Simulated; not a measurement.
Results of a calculation; reference values are marked as such.
All-electron atom: Au XV in [Kr] 4d10 4f14 5s2 5p3. Level of theory: Dirac Kohn-Sham, RPBE, spin-unpolarised, spherical densities, finite nucleus; open shells fill j = l - 1/2 first; Fermi nuclear charge, rms radius 5.4371 fm (a radial shooting solver on a logarithmic mesh with Libxc functionals).

Normalised radial functions P(r) = r R(r) (large component), r in bohr:

r            4d3/2    4d5/2
0.0007295   0.0000   0.0000
0.0009499   0.0001   0.0000
0.001247    0.0001   0.0000
0.001637    0.0002   0.0001
0.002131    0.0004   0.0001
0.002797    0.0007   0.0003
0.003642    0.0013   0.0006
0.004781    0.0024   0.0014
0.006225    0.0046   0.0029
0.008171    0.0090   0.0062
0.01073     0.0175   0.0129
0.01397     0.0331   0.0258
0.01833     0.0630   0.0514
0.02387     0.1146   0.0973
0.03133     0.2047   0.1796
0.04113     0.3467   0.3130
0.05355     0.5393   0.4992
0.07029     0.7700   0.7300
0.09153     0.9489   0.9220
0.1201      0.9439   0.9474
0.1577      0.5896   0.6347
0.2053     -0.1194  -0.0411
0.2695     -0.9975  -0.9163
0.3509     -1.5820  -1.5352
0.4606     -1.6006  -1.6049
0.5998     -1.1461  -1.1820
0.7873     -0.5702  -0.6065
1.033      -0.1876  -0.2067
1.346      -0.0387  -0.0444
1.766      -0.0040  -0.0048
2.3        -0.0002  -0.0002
3.019      0.0000  0.0000

4d3/2: eigenvalue -611.69 eV, 1 radial node at r = 0.198 bohr, <r> = 0.449 bohr, 90 % of the charge inside 0.670 bohr. 4d5/2: eigenvalue -593.40 eV, 1 radial node at r = 0.203 bohr, <r> = 0.460 bohr, 90 % of the charge inside 0.685 bohr.

Time and hardware: the calculation behind this took 0.2 s (wall time) on one thread of Arm Neoverse N1. The host was shared, so the time is rough.
